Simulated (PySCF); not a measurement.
Radial density of At (astatine, neutral)

B3LYP, [Xe] 4f14 5d10 6s1 6p6, 2S determinant (an excited configuration). All numbers are calculated (PySCF 2.14, a scalar-relativistic core potential, in def2-QZVPPD with the def2 core potential (60 electrons)). This is the valence pseudo-density: the core potential removes the inner electrons and smooths the orbitals near the nucleus.

```
r (bohr)  4πr²ρ (e/bohr)  4πr²(ρα − ρβ)
 0.00475       1.046e-05         0.0000
 0.00799       2.575e-05         0.0000
  0.0134       5.532e-05         0.0000
  0.0226       0.0001044         0.0000
  0.0380       0.0001648         0.0000
  0.0640       0.0003034         0.0000
   0.108        0.001288         0.0000
   0.181         0.01283         0.0002
   0.304          0.2811         0.0065
   0.512           7.110         0.1520
   0.861           24.28        -0.0055
    1.45           8.716         0.6629
    2.44           3.441         0.4070
    4.10          0.5906        -0.0223
    6.89         0.01326        -0.0022
    11.6       1.261e-05         0.0000
```

Energies and moments cover only the electrons outside the core potential. Spin-orbit coupling, which splits the p, d and f shells strongly at this Z, is absent.

Problem. Where is the radial spin density 4πr²(ρα − ρβ) most negative, and why is it negative at all?

Solution. Around r = 4.10 bohr, down to -0.0223 e/bohr: exchange with the open shell polarises the paired shells in an unrestricted calculation.
